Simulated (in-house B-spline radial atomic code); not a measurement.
RPA and G0W0 for Ra⁸⁺, [Xe] 4f14 5d10 6s2, as one setting changes: the share of exact exchange in the PBE hybrid start. A dash marks a level of low quasi-particle weight. Computed with an all-electron radial atomic-structure program (B-spline basis): all electrons, scalar-relativistic (spin-free one-electron X2C), finite nucleus, each spin shell either full or empty, empty states to l = 9 with an (l + 1/2)⁻⁴ tail; G0W0 by contour deformation at full frequency.

Without the two-electron picture change, the correlation of inner shells comes somewhat too large for so heavy an element.

| share of exact exchange in the PBE hybrid start | mean-field level (eV) | G0W0 level (eV) | RPA correlation (Eh) |
| --- | --- | --- | --- |
| 0 | -120.77 | 6s -127.71 | -7.4302 |
| 0.1 | -121.29 | 6s -127.66 | -7.386 |
| 0.2 | ? | ? | ? |
| 0.3 | -122.32 | 6s -127.57 | -7.3005 |
| 0.4 | -122.83 | 6s -127.52 | -7.2591 |
| 0.5 | ? | ? | ? |
| 0.6 | -123.85 | 6s -127.43 | -7.1785 |
| 0.7 | -124.36 | 6s -127.39 | -7.1394 |
| 0.8 | -124.86 | 6s -127.35 | -7.1009 |
| 0.9 | -125.37 | 6s -127.30 | -7.0632 |
| 1 | -125.87 | 6s -127.26 | -7.0261 |

Question: What belongs in the row for 0.2?

Answer: mean-field level (eV): -121.80; G0W0 level (eV): 6s -127.61; RPA correlation (Eh): -7.3428.

Question: What belongs in the row for 0.5?

Answer: mean-field level (eV): -123.34; G0W0 level (eV): 6s -127.48; RPA correlation (Eh): -7.2184.

Time and hardware: 5 timed runs behind this took 19 to 20 s of wall time each (median 20 s), on one thread (processor not recorded).
